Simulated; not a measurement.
Program: an electronic-structure code.

Input file:

```yaml
crystal:
  periodic: [false, false, false]
  atoms:
    - { symbol: Si, position_ang: [-0.4043, -0.869, -0.7153] }
    - { symbol: Cl, position_ang: [1.0285, -2.3096, 0.7326] }
    - { symbol: H, position_ang: [0.5683, -1.2558, -1.7169] }
    - { symbol: H, position_ang: [-1.4596, -1.609, -0.0544] }
    - { symbol: Cl, position_ang: [-1.6185, 0.2577, -1.9789] }
    - { symbol: H, position_ang: [0.6711, -0.5901, 0.6479] }
    - { symbol: Si, position_ang: [0.2758, 1.2398, 0.6454] }
    - { symbol: H, position_ang: [-0.1973, 1.2985, 2.0241] }
    - { symbol: H, position_ang: [1.6647, 1.6804, 0.5607] }
    - { symbol: H, position_ang: [-0.5287, 2.1571, -0.1453] }
magnetization:
  spin_polarized: true
basis:
  gaussian: { orbitals: STO-3G }
hamiltonian:
  xc: pbe0
  dispersion: d4
md:
  timestep: 0.5
  n_steps: 25
  ensemble: nve
  temperature: 600.0
  initial_velocities: maxwell_boltzmann
  seed: 139888
  masses: [{ species: Si, mass: 0.0 }]
```

Command:

```bash
$ dft run input.yaml --threads 1 --pin off --max-ram 2048MiB --backend cpu --events-out ev --progress --plain --runs-dir out
```

**Question.** Does this input run?

**Answer.** The program refused the input.

```
Error: invalid value for `md.masses[].mass`: must be finite and > 0; got 0 u
```

Time and hardware: the PBE0-D4/STO-3G dynamics run behind this (10 atoms in its input) lasted 0.02 s of wall time on one thread of Arm Neoverse V2. The host was shared with other jobs. The program was a development build.
